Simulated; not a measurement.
The input:
Input:
```yaml
crystal:
  periodic: [false, false, false]
  atoms:
    - {symbol: C, position_ang: [0.00000000, 0.00000000, 0.00000000]}
basis:
  gaussian:
    orbitals: 6-311G__.json
magnetization: {spin_polarized: true, initial_magnetization: 2}
correlation: {method: mp2}
```
The basis file holds 6-311G** in the JSON format of the Basis Set Exchange.

Question: What does this run give for the total energy, SCF-reference <S^2>, MP2 correlation energy, number of basis functions?

Answer: 
```
Quantity                           Value
-------------------------  -------------
total energy               -37.745022 Ha
SCF-reference <S^2>                2.007
MP2 correlation energy        -0.0560 Eh
number of basis functions             18
```
